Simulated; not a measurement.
Question: All-electron calculation, non-relativistic Kohn-Sham, PBE, spin-polarised, spherical densities, point nucleus; open shells are filled with parallel spins first (spin-orbit coupling, left out, can overturn this in heavy ions). Program: a radial shooting solver on a logarithmic mesh with Libxc functionals. Response by self-consistent Sternheimer equations with the Hartree and adiabatic LDA kernel. For heavy and open-shell atoms this level of theory can miss by tens of per cent. Rank Rn+, Hs3+, Pb, P+, Ni+, Ru (NIST ground configurations) by static dipole polarisability, largest first.

Answer: Pb 69.78, Ru 67.54, Rn+ 23.73, Hs3+ 23.34, P+ 14.34, Ni+ 9.292 bohr^3.

Cost: 6 timed runs behind this took 0.9 to 4.5 s of wall time each (median 2.3 s), on one thread (processor not recorded).
